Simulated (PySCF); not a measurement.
Al(H)(Cl)2(HOMe) (CH5AlCl2O), SMILES OC.[AlH]([Cl])[Cl] (of its parts, which are bonded in the computed structure), neutral, multiplicity 1. Atoms are numbered in the order given.

```xyz
10

Al     0.5510    -0.5801    -0.1137
H      1.5154    -1.4218    -1.0211
Cl     1.3618     0.4545     1.5902
Cl    -1.4518    -1.2909     0.1341
C     -0.9238     1.3751    -1.9184
O      0.2018     1.1042    -1.0581
H     -1.8614     1.3430    -1.3465
H     -0.9360     0.5871    -2.6806
H     -0.7799     2.3516    -2.4002
H      0.3567     1.8155    -0.4114
```

Geometry: B3LYP-D3(BJ)/def2-SVP. The structure was generated by enumeration; whether it is a known compound was not checked.

All values below come from TDDFT-M06-2X/def2-SVPD run with PySCF.

Vertical excitations. Isolated molecule, no solvent.

| state | energy (eV) | λ (nm) | f | main pairs |
|---|---|---|---|---|
| S1 | 7.51 | 165 | 0.028 | HOMO→LUMO 46 %, HOMO→LUMO+1 28 %, HOMO→LUMO+2 9 % |
| S2 | 7.64 | 162 | 0.019 | HOMO−1→LUMO 71 % |
| S3 | 7.77 | 160 | 0.090 | HOMO→LUMO 41 %, HOMO→LUMO+1 25 %, HOMO→LUMO+2 10 % |
| S4 | 7.91 | 157 | 0.018 | HOMO−2→LUMO 60 %, HOMO−3→LUMO 10 % |
| S5 | 7.95 | 156 | 0.009 | HOMO−1→LUMO+1 50 %, HOMO−1→LUMO+2 18 % |
| S6 | 8.21 | 151 | 0.153 | HOMO−3→LUMO 63 % |
| S7 | 8.25 | 150 | 0.010 | HOMO−2→LUMO+1 34 %, HOMO−2→LUMO+2 14 %, HOMO→LUMO+2 13 %, HOMO→LUMO+4 9 % |
| S8 | 8.39 | 148 | 0.063 | HOMO−4→LUMO 15 %, HOMO−1→LUMO+2 15 %, HOMO→LUMO+2 13 %, HOMO−2→LUMO+1 9 % |
| S9 | 8.46 | 147 | 0.104 | HOMO−4→LUMO 12 %, HOMO→LUMO+2 12 %, HOMO−3→LUMO+1 10 %, HOMO→LUMO+1 9 % |
| S10 | 8.57 | 145 | 0.125 | HOMO→LUMO+3 40 %, HOMO→LUMO+4 15 %, HOMO→LUMO+1 11 % |
| T1 | 7.07 | 175 | 0 | HOMO→LUMO+1 44 %, HOMO→LUMO+2 22 %, HOMO→LUMO+3 10 % |
| T2 | 7.38 | 168 | 0 | HOMO→LUMO 69 % |
| T3 | 7.52 | 165 | 0 | HOMO−1→LUMO 54 %, HOMO−1→LUMO+2 12 % |
| T4 | 7.73 | 160 | 0 | HOMO−2→LUMO 29 %, HOMO−1→LUMO+1 14 %, HOMO−3→LUMO 8 %, HOMO−2→LUMO+2 8 % |
Triplets are in the Tamm–Dancoff approximation, which puts them higher than full response would, so one can lie above its singlet here.
